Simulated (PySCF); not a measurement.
Radial density of At (astatine, neutral)

TPSSh, [Xe] 4f14 5d10 6s1 6p6, 2S determinant (an excited configuration). All numbers are calculated (PySCF 2.14, scalar relativity by spin-free X2C-1e, in aug-cc-pVQZ-DK3).

```csv
r (bohr),4πr²ρ (e/bohr),4πr²(ρα − ρβ)
0.0120,119.3,0.0049
0.0202,104.9,0.0019
0.0339,142.9,0.0193
0.0570,154.0,0.0061
0.0959,132.0,0.0167
0.161,136.7,0.0122
0.271,94.64,0.0743
0.456,72.19,0.0209
0.768,29.73,0.0847
1.29,11.96,0.4160
2.17,4.246,0.5969
3.65,1.009,0.0046
6.14,0.03374,-0.0043
10.3,0.0001029,0.0000
```

Densities and radii are taken from the X2C orbitals without a picture-change correction, which distorts them close to the nucleus.

Spin-orbit coupling, which splits the p, d and f shells strongly at this Z, is absent.

Problem. Where is the radial spin density 4πr²(ρα − ρβ) most negative, and why is it negative at all?

Solution. Around r = 6.14 bohr, down to -0.0043 e/bohr: exchange with the open shell polarises the paired shells in an unrestricted calculation.
